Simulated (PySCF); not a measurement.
Isomers of [C7H7]+, one conformer each. Theory: core-valence-separated Tamm–Dancoff BHandHLYP/aug-pcX-1 (pcseg-1 on H) in PySCF, non-relativistic, gas phase, PBE0-D3(BJ)/def2-SVP geometry. No empirical shift is added; at this level the pattern usually sits a few eV under experiment.

P. `c1ccc[cH+]cc1`
Q. `[CH2+]c1ccccc1`

Main lines, eV (oscillator strength):
1. C K: 282.0 (0.436), 287.7 (0.142), 288.8 (0.137)
2. C K: 280.6 (0.075), 281.2 (0.054), 281.3 (0.116), 283.2 (0.125), 284.5 (0.065)
Listed: the first five lines at most of each edge with a tenth or more of its strongest line's intensity; roots within 0.03 eV on the same or equivalent atoms are summed. Only the lowest roots were sought, and the top ones are left out.

Problem. Which spectrum belongs to which isomer?

Solution. 1 = P, 2 = Q.
- P: first C line listed at 282.0 eV, hole on the aromatic CH carbon.
- Q: first C line listed at 280.6 eV, hole on the carbon bonded to C and 2 H.

Problem. What are the ground-state energies of the isomers at BHandHLYP/aug-pcX-1 (pcseg-1 on H), relative to the lowest?

Solution. P 0.0, Q 33.6 kJ/mol (electronic energies on these geometries, no dispersion or zero-point terms).

Of two timed runs behind this (inputs of 14 atoms), the shorter took 21 s of wall time and the longer 60 s, on one thread of AMD EPYC 7B13 (where recorded). Some hosts were shared with other jobs, which can slow a run.
